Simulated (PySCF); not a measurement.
**Dipole moment and polarisability of W(SeMe2)(CO)5**

Compound: W(SeMe2)(CO)5, C7H6O5SeW (singlet state).
Geometry (PBE0-D3(BJ)/def2-SVP, Å), atoms numbered from 1 in this order:
```xyz
20
C7H6O5SeW angstrom
W      0.631   -0.046   -1.119
Se     0.401    0.013    1.552
C     -0.889   -1.382    1.962
C     -0.774    1.521    1.905
H     -1.774   -1.272    1.321
H     -1.164   -1.323    3.024
H     -0.400   -2.342    1.755
H     -1.666    1.454    1.270
H     -1.047    1.528    2.969
H     -0.211    2.430    1.659
C      0.799   -0.093   -3.114
O      0.884   -0.121   -4.260
C      2.688   -0.108   -0.942
O      3.830   -0.138   -0.864
C     -1.413    0.021   -1.254
O     -2.560    0.057   -1.297
C      0.698    2.011   -1.158
O      0.728    3.157   -1.178
C      0.568   -2.104   -1.078
O      0.530   -3.249   -1.054
```

Level: CAM-B3LYP/def2-SVPD (PySCF), static field, nuclei fixed, core orbitals frozen in the response. The polarisability tensor in these axes (au):

```
x   179.97  -0.13 -13.22
y    -0.13 185.08   0.47
z   -13.22   0.47 180.09
```

Q: Diagonalise the tensor; give its mean and Δα, where Δα² is half the sum of the squared differences of the eigenvalues.

A: Principal values 166.81, 185.06 and 193.27 au; mean 181.71 au = 26.93 Å³ = 29.96 × 10⁻⁴⁰ C²·m²/J; Δα = 23.46 au (13 % of the mean).

Q: What is the dipole moment, and where does it point?

A: (-1.97, 0.17, 5.37) D, 5.72 D in size, pointing from the negative to the positive side. Measured along this direction, the outermost atoms are O12 at the negative end and H6 and H9 at the positive end.

Q: Directions of the eigenvectors, and the extent of the frame along each?

A: Largest value along (-0.70, 0.05, 0.71), where the nuclei span 6.57 Å; middle along (0.05, 1.00, -0.03), 6.41 Å; least along (0.71, -0.01, 0.71), 4.84 Å. The response follows the extents in order.

Q: Refractivity n − 1 of an ideal gas of it at 298.15 K and 1 atm, from the electronic α?

A: N = p/kT = 2.4615 × 10¹⁹ cm⁻³, so n − 1 = 2π × N × 26.93 × 10⁻²⁴ cm³ = 4165 × 10⁻⁶ at long wavelengths, for an ideal gas.

Q: What molar refraction does this α imply?

A: Lorentz–Lorenz: R = (4π/3)N_A α = 2.5225 cm³/(mol·Å³) × 26.93 Å³ = 67.9 cm³/mol, in the limit of long wavelengths.

Q: Form Σ f/ω² (atomic units) for the 10 lowest TDDFT singlets, given as eV and f, and set it beside the mean polarisability, which is this sum over all singlets: 3.22, 0.0094; 3.27, 0.0002; 3.32, 0.0085; 3.43, 0.0000; 3.58, 0.0001; 3.73, 0.0019; 3.85, 0.0146; 3.98, 0.0023; 4.06, 0.0046; 4.20, 0.0000.

A: They add up to 2.41 au, 1.3 % of the 181.71 au; the largest single term is 0.73 au, from the state at 3.85 eV. Terms in order: 0.67, 0.01, 0.58, 0.00, 0.00, 0.10, 0.73, 0.11, 0.21, 0.00 au. Higher excitations give the rest. The strengths listed sum to 0.042.

Geometry: PBE0-D3(BJ)/def2-SVP; no solvent, vibrations or thermal averaging. Atoms past krypton carry effective core potentials; spin–orbit coupling is left out. The calculation is non-relativistic apart from the core potentials, for selenium too.

These values come from a run that also computed excited states. Hardware: 2 threads, Intel Xeon Platinum 8488C (x86_64), shared host with 96 logical CPUs at a one-minute load of 69. Cost: 3.7 min wall, 8.0 min CPU (with the writing of density and orbital grids), 3.6 GiB resident at most.
